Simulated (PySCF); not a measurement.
Spectrum to structure. The calculation used PySCF 2.14.0, density-fitted response routines, TDDFT CAM-B3LYP/def2-SVPD, vertical, gas phase, core orbitals frozen in the response. Geometries: GFN2-xTB, one conformer each.

```json
{"state": "S1", "E (eV)": "5.55", "λ (nm)": "223.3", "f": "0.096"}
{"state": "S2", "E (eV)": "5.70", "λ (nm)": "217.4", "f": "0.117"}
{"state": "S3", "E (eV)": "6.09", "λ (nm)": "203.6", "f": "0.011"}
{"state": "S4", "E (eV)": "6.42", "λ (nm)": "193.0", "f": "0.050"}
{"state": "S5", "E (eV)": "6.58", "λ (nm)": "188.4", "f": "0.0041"}
{"state": "S6", "E (eV)": "6.68", "λ (nm)": "185.6", "f": "0.011"}
{"state": "S7", "E (eV)": "6.86", "λ (nm)": "180.7", "f": "0.014"}
{"state": "S8", "E (eV)": "7.05", "λ (nm)": "175.9", "f": "0.0048"}
```

Triplets computed (Tamm–Dancoff): 4.43, 5.34, 5.77 eV.

Problem. Which candidate is it?
A. `[SiH3]O[C@]1([SiH3])C[SiH2]1`
B. `[SiH3][SiH2]C1CCC1`
C. `O=CCC(=C)[SiH3]`
D. `[SiH3]CC1=C[SiH2]C1`

Solution. A. Its S1 lies at 5.55 eV; the nearest of the others has S1 at 6.40 eV. S1 is HOMO→LUMO+1 (51%), HOMO→LUMO (37%). Löwdin shares by element: HOMO carbon 37%, silicon 24% or more, oxygen 19% (atoms not listed hold the other 20%); LUMO silicon 36% or more, hydrogen 21% or more, carbon 11% or more (atoms not listed hold the other 32%). At the same level the other candidates give, for their lowest levels:
- `C=C([SiH3])CC=O`: 4.42 eV (f 0.000); 6.29 eV (f 0.005); 6.62 eV (f 0.072); 7.01 eV (f 0.139); 7.07 eV (f 0.008); T1 3.85 eV; HOMO -8.83, LUMO 0.07 eV
- `[SiH3][SiH2]C1CCC1`: 6.88 eV (f 0.041); 7.05 eV (f 0.011); 7.37 eV (f 0.019); 7.70 eV (f 0.017); 7.71 eV (f 0.008); T1 6.12 eV; HOMO -9.10, LUMO 0.84 eV
- `[SiH3]CC1=C[SiH2]C1`: 6.40 eV (f 0.265); 6.47 eV (f 0.045); 6.60 eV (f 0.013); 6.81 eV (f 0.000); 7.03 eV (f 0.000); T1 4.23 eV; HOMO -8.28, LUMO 1.02 eV

Shape of the structure used: `[SiH3:1][O:2][C@:3]1([SiH3:4])[CH2:5][SiH2:6]1`: Si1–O2–C3–Si4 140°.

Time and hardware: 4 timed runs behind this (TDDFT CAM-B3LYP/def2-SVPD; inputs of 14 to 18 atoms) took 46 s to 1.8 min of wall time each, on one thread of Arm Neoverse N1 or Intel Xeon at 2.5 GHz (where recorded). Some hosts were shared, so the times are rough.
